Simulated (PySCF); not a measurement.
Can point charges reproduce the dipole moment of `C=C[C@@H]1C[C@@H]2C[C@]2(CF)C1`?

Coordinates (GFN2-xTB, Å) and charges (e) from the PBE0/pcSseg-1 density (PySCF):

```
atom       x       y       z  Mulliken      IAO  Hirshfeld  ESP-fitted
  C1   3.470   0.509   0.208   -0.1330  -0.3253    -0.1090     -0.4410
  C2   2.324   0.385  -0.432   -0.1494  -0.1303    -0.0380     -0.2523
  C3   1.048  -0.072   0.194   -0.3224  -0.1042    -0.0201     +0.3719
  C4   0.457  -1.325  -0.488   -0.0428  -0.2615    -0.0664     -0.4731
  C5  -1.039  -1.227  -0.259   -0.1985  -0.1398    -0.0419     +0.1004
  C6  -1.816  -0.363  -1.205   -0.0458  -0.2938    -0.0909     -0.5519
  C7  -1.368   0.195   0.115   -0.5667  -0.0070    -0.0054     +0.2105
  C8  -2.396   0.545   1.154   +0.3442  +0.0432    +0.0237     -0.0648
  F9  -1.869   0.437   2.424   -0.3443  -0.3362    -0.1266     -0.2340
 C10  -0.070   0.989   0.105   +0.0155  -0.2648    -0.0705     -0.4604
 H11   3.560   0.278   1.257   +0.1072  +0.1437    +0.0430     +0.1793
 H12   4.368   0.848  -0.282   +0.1111  +0.1491    +0.0437     +0.1861
 H13   2.260   0.625  -1.487   +0.0937  +0.1349    +0.0416     +0.1631
 H14   1.221  -0.300   1.249   +0.1190  +0.1353    +0.0407     +0.0324
 H15   0.687  -1.318  -1.556   +0.1097  +0.1284    +0.0346     +0.1462
 H16   0.873  -2.236  -0.061   +0.1297  +0.1460    +0.0433     +0.1374
 H17  -1.536  -2.062   0.213   +0.1101  +0.1443    +0.0456     +0.0748
 H18  -1.326  -0.008  -2.100   +0.1184  +0.1420    +0.0455     +0.2041
 H19  -2.869  -0.570  -1.338   +0.1160  +0.1462    +0.0460     +0.1645
 H20  -2.735   1.583   1.051   +0.1034  +0.1375    +0.0426     +0.1084
 H21  -3.254  -0.133   1.114   +0.0880  +0.1357    +0.0446     +0.1099
 H22   0.027   1.570  -0.815   +0.1093  +0.1285    +0.0338     +0.1281
 H23  -0.021   1.676   0.948   +0.1279  +0.1481    +0.0403     +0.1602
```

**Question.** What dipole does each set of charges give (1 e·Å = 4.803 D), and what does the density give?

**Answer.** The full density gives (-0.66, -0.11, -1.51) D, 1.66 D in size; dipole vectors point from the negative to the positive end.

```json
{"scheme": "Mulliken", "μx": "-0.47", "μy": "0.54", "μz": "-2.91", "size (D)": "3.00", "share of the full size (%)": "181", "angle to the full dipole (°)": "20"}
{"scheme": "IAO", "μx": "-1.09", "μy": "0.06", "μz": "-2.60", "size (D)": "2.82", "share of the full size (%)": "170", "angle to the full dipole (°)": "5"}
{"scheme": "Hirshfeld", "μx": "-0.44", "μy": "-0.13", "μz": "-1.02", "size (D)": "1.12", "share of the full size (%)": "68", "angle to the full dipole (°)": "3"}
{"scheme": "ESP-fitted", "μx": "-0.67", "μy": "-0.10", "μz": "-1.54", "size (D)": "1.68", "share of the full size (%)": "102", "angle to the full dipole (°)": "1"}
```

**Question.** Which set comes closest?

**Answer.** Length of the difference vector: ESP-fitted 0.03 D, Hirshfeld 0.54 D, IAO 1.17 D, Mulliken 1.55 D. Closest: ESP-fitted. 

**Question.** What is left for the Hirshfeld atoms' own dipoles?

**Answer.** The Hirshfeld atoms' densities add up to the full density, so μ = Σ q r + Σ (atomic dipoles). The atomic dipoles sum to (-0.66, -0.11, -1.51) − (-0.44, -0.13, -1.02) = (-0.22, 0.02, -0.49) D, 0.54 D in size.

**Question.** With the origin at the mean of the coordinates, (0.000, 0.001, 0.000) Å, which are the largest single terms, by size, of the ESP-fitted dipole along the direction of the full one?

**Answer.** C6 -4.91, C1 +3.42, H18 +2.40, H11 -2.23, H19 +1.90 D; all 23 atoms together +1.68 D. The single terms depend on the origin, their sum doesn't.

**Question.** Give the size of the full dipole in other units.

**Answer.** 1.66 D = 0.652 au = 0.345 e·Å = 5.52 × 10⁻³⁰ C·m.

The structure is a single GFN2-xTB conformer in the gas phase; no vibrational or solvent corrections.

These values come from a run that also computed NMR shieldings. Time: 51 s. Hardware: one thread, Arm Neoverse V1, no GPU, shared host.
